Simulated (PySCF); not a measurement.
Po⁵⁹⁺: ionisation energy

Po⁵⁹⁺ [Ar] 3d7 [3d3/2^4 3d5/2^3, M_J = 9/2] → Po⁶⁰⁺ [Ar] 3d6 [3d3/2^4 3d5/2^2, M_J = 4], as a difference of total energies. Calculation: PySCF 2.14, in an even-tempered Gaussian basis (15 s from 18 bohr⁻², ratio 2.8; 13 p from 24 bohr⁻², ratio 2.8; 8 d from 24 bohr⁻², ratio 2.8; 3 f from 82 bohr⁻², ratio 3); the two-component X2C-1e Hamiltonian. Correlated levels: [Ne] frozen; the 72 highest virtual spinors dropped. "Screened" scales the spin-orbit matrix elements by Boettger's factors to mimic the two-electron term; Breit and QED terms are absent.

```csv
method,ionisation energy (eV)
GHF (spin-free),6290.5
GMP2 (spin-free),6291.5
GHF (screened spin-orbit),6250.8
GMP2 (screened spin-orbit),6251.0
```

Breit and QED terms and the two-electron picture change are absent.

The spin-free rows relax to the high-spin LS determinant and lack the spin-orbit shift.

The labels give the starting determinants; with spin-orbit coupling the two ends relaxed to ⟨J²⟩ = 24.75, ⟨L²⟩ = 16.39, ⟨S²⟩ = 2.49 and ⟨J²⟩ = 20.00, ⟨L²⟩ = 13.53, ⟨S²⟩ = 2.77.

For comparison: 6248 ± 7 eV (theoretical estimate listed by NIST; NIST Atomic Spectra Database, ionization energies).
